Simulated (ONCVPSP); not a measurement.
**Building the ONCV potential for mercury (PW91, scalar-relativistic).**

* Element: mercury (Hg)
* Generator: ONCVPSP 4.0.1
* Type: optimised norm-conserving Vanderbilt (ONCV)
* Functional: PW91
* Relativity: scalar-relativistic
* Frozen core: [Xe] 4f14
* Valence charge: 12
* Reference configuration: 5d10 6s2
* Partial waves: 6s: rc 2.20 bohr, ncon 3, nbas 6, qcut 2.5 1/bohr, 1 projector; p scattering state at 0.03 Ha: rc 1.75 bohr, ncon 4, nbas 8, qcut 4.2 1/bohr, 1 projector; 5d: rc 1.65 bohr, ncon 5, nbas 10, qcut 11 1/bohr, 1 projector
* Local potential: polynomial inside 1.65 bohr (lpopt 5, dvloc0 4 Ha)
* Core correction: Teter function fitted to the true core (icmod 2), fcfact 0.2

All-electron outer shells of the reference configuration (PW91, scalar-relativistic, ld1.x):

```
shell  level (eV)  outermost node (bohr)  outermost maximum (bohr)
   5p      -66.59                   0.50                      0.93
   5d       -9.92                   0.55                      1.17
   6s       -6.89                   1.08                      2.21
```

Problem. Is a potential produced?

Solution. No. ONCVPSP 4.0.1 stopped with "optimize: ERROR ps0norm > uunorm, code will stop": the continuity conditions at rc already need more norm inside rc than the all-electron wave has, so norm conservation cannot be met. It happened in the p channel.

Time and hardware: the ONCVPSP run behind this lasted 0.51 s of wall time on one thread (processor not recorded).
